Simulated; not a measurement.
The gradient vanishes at this geometry of SnH2.

```xyz
3

Sn     0.0000     0.0000    -0.8317
H      1.2588     0.0000     0.4158
H     -1.2588     0.0000     0.4158
```
Charge 0, spin multiplicity 1.

### Question
Minimum or saddle, according to PBE0-D3(BJ)/def2-TZVP with def2 ECPs, restricted?

### Answer
Minimum. Vibrational wavenumbers (cm⁻¹): 790, 1734, 1737. The finite-difference Hessian keeps the D3 coordination weights fixed.
